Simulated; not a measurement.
Fe V, 22 electrons, occupied as [Ar] 3d4. Method: Dirac Kohn-Sham, PBE, spin-unpolarised, spherical densities, finite nucleus; open shells fill j = l - 1/2 first; Fermi nuclear charge, rms radius 3.7377 fm; computed with a radial shooting solver on a logarithmic mesh with Libxc functionals.

Normalised radial functions P(r) = r R(r) (large component), r in bohr:

```
   r/bohr * 3p1/2 (the largest magnitude, 1.18, reaches the edge; | marks zero)
 0.003701                             *
 0.004781                             *
 0.006176                             *
 0.008042                             *
  0.01039                             |*
  0.01342                             |*
  0.01733                             |*
  0.02257                             | *
  0.02916                             |  *
  0.03766                             |   *
  0.04904                             |     *
  0.06335                             |       *
  0.08183                             |          *
   0.1057                             |            *
   0.1376                             |             *
   0.1778                             |            *
   0.2297                             |       *
   0.2991                            *|
   0.3863                  *          |
    0.499       *                     |
   0.6446  *                          |
   0.8394   *                         |
    1.084          *                  |
    1.401                  *          |
    1.824                        *    |
    2.356                            *|
    3.043                             *
    3.931                             *
    5.119                             *
    6.612                             *
```

3p1/2: eigenvalue -118.96 eV, 1 radial node at r = 0.295 bohr, <r> = 0.824 bohr, 90 % of the charge inside 1.26 bohr.

Run time: the run behind this needed 0.11 s of wall time on one thread of Arm Neoverse N1. The host was shared, so the time is rough.
